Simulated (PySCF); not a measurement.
How PBE and B3LYP compare on the dipole moment of molecules with a metal or metalloid centre.

Values in D, from PySCF. Where two bases are given, the first is that of PBE. B3LYP is a level with its own limits.

```tsv
system	basis	PBE	B3LYP	PBE − B3LYP
Ga(H)(Cl)(Vi) singlet	def2-TZVP	2.44	2.51	-0.07
Te(OH)(OMe) singlet	def2-TZVP	0.44	0.63	-0.20
Ge(H)(OH)(OMe)2 singlet	def2-TZVP	1.11	1.17	-0.05
Al(Me)(Et)(NMe2) singlet	def2-SVP	0.49	0.44	0.05
Ge(Br)2(Et)2 singlet	def2-SVP	3.02	3.08	-0.06
C[SiH](C)CC[SiH](F)F singlet	def2-SVP	2.81	2.93	-0.12
Zn(Me)(SH) singlet	def2-TZVP	1.80	1.82	-0.01
Zr(Br)4 singlet	def2-TZVP	0.00	0.00	0.00
Ge(OMe)3(NH2) singlet	def2-SVP	0.34	0.38	-0.04
CO[Si](OC)(OC)[Al]([OH])[OH] singlet	def2-SVP	3.60	3.90	-0.30
Si(F)(I) singlet	def2-TZVP	1.07	1.32	-0.24
Al(Cl)2(OH) singlet	def2-TZVP	2.23	2.27	-0.04
In2(mu-Cl)2(Me)4 singlet	def2-SVP	0.03	0.04	0.00
trisilylamine singlet	def2-TZVP	0.11	0.10	0.01
B(H)(Cl)(Br) singlet	def2-TZVP	0.30	0.42	-0.12
Ge(OH)(OEt)2(NH2) singlet	def2-SVP	0.55	0.66	-0.10
Se(Br)(SeH) singlet	def2-TZVP	1.77	1.77	0.00
[OH][Al]([OH])[S][SiH3] singlet	def2-TZVP	1.22	1.20	0.02
Ge(Vi)2(OMe)(NH2) singlet	def2-SVP	1.56	1.62	-0.07
Al(CF3)(Cl)(F) singlet	def2-TZVP	0.70	0.89	-0.19
Bi(H)2(OH) singlet	def2-TZVP	1.69	1.89	-0.20
Pb(OMe)(NH2) singlet	def2-TZVP	2.23	2.43	-0.20
C[Si](C)(C)C[Si](Cl)(Cl)Cl singlet	def2-SVP	2.16	2.15	0.02
Al(F)2(OH) singlet	def2-TZVP	2.04	2.09	-0.05
```

**Question.** What do these rows say about the size and sign of the difference from B3LYP?

**Answer.** The mean difference from B3LYP is -0.08 D (median -0.06) and the mean absolute one 0.09 D (median 0.06); PBE lies above in 6 and below in 18 of 24 cases. It is closest for Zr(Br)4 singlet (0.00), Se(Br)(SeH) singlet (0.00), In2(mu-Cl)2(Me)4 singlet (0.00) and furthest off for CO[Si](OC)(OC)[Al]([OH])[OH] singlet (-0.30), Si(F)(I) singlet (-0.24), Bi(H)2(OH) singlet (-0.20).
